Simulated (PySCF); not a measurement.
Results of a calculation; reference values are marked as such.
Si2GeB2H8Cl

Si2GeB2H8Cl is a small molecule (built as: Ge site whose three back bonds go to Cl, BHSiH3, BHSiH3), neutral, doublet. The structure, one conformer, was relaxed in the gas phase by PBE0-D3(BJ)/def2-SVP. No frequency run checks that it is a minimum.

SMILES: [SiH3][BH][Ge]([Cl])[BH][SiH3]

```tsv
atom	x (Å)	y (Å)	z (Å)
Ge1	0.006	-0.043	0.289
Cl2	0.186	0.811	-1.705
B3	-1.917	-0.155	0.860
Si4	-3.367	0.440	-0.399
B5	1.810	-0.522	1.032
Si6	3.453	-0.211	-0.084
H7	-2.096	-0.592	1.972
H8	-4.746	0.220	0.138
H9	-3.201	1.902	-0.682
H10	-3.243	-0.293	-1.699
H11	1.803	-0.981	2.149
H12	4.719	-0.640	0.586
H13	3.330	-0.951	-1.381
H14	3.559	1.250	-0.403
```

EPR values by unrestricted B3LYP, IGLO-III on B Cl Si, def2-TZVP-core on Ge, pcH-1 on H (-core: s and p functions uncontracted, three tight s functions added).

Q: Predict g and the largest hyperfine couplings. Where does the spin sit?

A: g = 1.9969, 2.0021, 2.0152. The spin sits on Ge1 (56 %, bonded to 2 B + 1 Cl) by Mulliken populations.
```
atom  isotope  isotropic (MHz)  dipolar, principal values (MHz)
 Ge1     73Ge             -6.0                -46.4, 22.7, 23.7
 Cl2     35Cl              7.1               -15.8, -14.1, 29.9
  B3      11B              3.9                 -9.1, -8.3, 17.4
  B5      11B              3.9                 -9.0, -8.3, 17.4
  H9       1H             17.3                  -1.1, -0.8, 2.0
 H14       1H             16.5                  -1.1, -0.9, 2.0
```

Q: How do the isotropic couplings move with BHandHLYP?

A: Ge1 -6.0 to -21.1 MHz, Cl2 7.1 to 9.9 MHz, B3 3.9 to -3.4 MHz, B5 3.9 to -3.4 MHz.

Hyperfine couplings lack scalar relativity, which matters from Cu on.

Timing: of two timed runs behind this (inputs of 14 atoms), the shorter needed 4.1 min of wall time and the longer 4.3 min, on one thread of AMD EPYC 7R43. The hosts were shared, so the times are rough.
